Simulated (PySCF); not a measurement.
# Steps of a relaxation of [Ce(CO3)]2+

[Ce(CO3)]2+ (singlet; a saddle point, relaxed within its symmetry). PySCF 2.14.0, RKS PBE0, Ce def2-SVP with ECP28, O def2-SVP, C def2-SVP; non-relativistic Hamiltonian with scalar-relativistic core potentials where named; density fitting; no spin-orbit coupling. Origin of the start: template. Columns: position (Å) and force (eV/Å). Energies are counted from the last step; some of the 9 steps are shown. Forces carry noise of the integration grid, about 0.01 to 0.03 eV/Å.

Run from Python with OMP_NUM_THREADS=4. Where DIIS fails, smearing, a level shift and second-order steps follow.
It took 2.1 min on 4 threads of Intel(R) Xeon(R) Processor @ 2.50GHz (Skylake/Cascade Lake) (shared host), from the converged density of the start.

```xyz
5
step 0  E = 1.813 eV
Ce    0.0000    0.0000   -0.8379     0.00    0.00    3.66
O     1.1000    0.0000    1.3036    -1.17    0.00   -1.85
O    -1.1000    0.0000    1.3036     1.17    0.00   -1.85
C     0.0000    0.0000    1.9836     0.00    0.00    1.99
O     0.0000    0.0000    3.2336     0.00    0.00   -1.94
```

```xyz
5
step 3  E = 0.048 eV
Ce    0.0000    0.0000   -0.5041     0.00    0.00   -0.58
O     1.0386    0.0000    1.1312     1.41    0.00   -0.25
O    -1.0386    0.0000    1.1312    -1.41    0.00   -0.25
C     0.0000    0.0000    2.0389     0.00    0.00    0.64
O     0.0000    0.0000    3.1894     0.00    0.00    0.44
```

```xyz
5
step 5  E = 0.016 eV
Ce    0.0000    0.0000   -0.4930     0.00    0.00   -0.44
O     1.0787    0.0000    1.1145    -0.21    0.00    0.48
O    -1.0787    0.0000    1.1145     0.21    0.00    0.48
C     0.0000    0.0000    2.0547     0.00    0.00   -1.38
O     0.0000    0.0000    3.1959     0.00    0.00    0.86
```

Where does the relaxation end?

It converges at step 8 in C2v:
```xyz
5
step 8  E = 0
Ce    0.0000    0.0000   -0.5047
O     1.0697    0.0000    1.1243
O    -1.0697    0.0000    1.1243
C     0.0000    0.0000    2.0457
O     0.0000    0.0000    3.1969
```

How did the contacts change?


| contact | start (Å) | end (Å) |
| --- | --- | --- |
| Ce1–O2 (CO3) | 2.407 | 1.949 |
